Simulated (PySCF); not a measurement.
**Nuclear repulsion and electron count by hand**

System: H3S (SMILES [SH3+]), charge +1, singlet, geometry from GFN2-xTB. Level: PySCF with WB97X-V/def2-SVP. Sums are taken with unrounded values, so a last digit can differ.

Coordinates (Å):

```
atom         x         y         z
----  --------  --------  --------
S1     0.10558  -0.00191   0.04614
H2    -0.31822   0.99705  -0.76566
H3    -0.35083  -0.98045  -0.77282
H4    -1.02027   0.01392   0.80030
```

Problem. Work out the nuclear repulsion energy and the numbers of alpha and beta electrons.

Solution. In atomic units each pair adds Z_i Z_j / r_ij, with r in bohr (1 bohr = 0.529177 Å).
| pair | r (Å) | r (bohr) | Z_i Z_j | term (Eh) |
|---|---|---|---|---|
| S1-H2 | 1.3552 | 2.5609 | 16 | 6.2477 |
| S1-H3 | 1.3552 | 2.5609 | 16 | 6.2477 |
| S1-H4 | 1.3552 | 2.5609 | 16 | 6.2477 |
| H2-H3 | 1.9778 | 3.7375 | 1 | 0.2676 |
| H2-H4 | 1.9778 | 3.7375 | 1 | 0.2676 |
| H3-H4 | 1.9778 | 3.7375 | 1 | 0.2676 |
The sum is 19.5458 Eh; PySCF gives 19.5458 Eh. The atomic numbers add up to 19, so at charge +1 there are 18 electrons; multiplicity 1 means 0 unpaired, so 9 alpha and 9 beta.
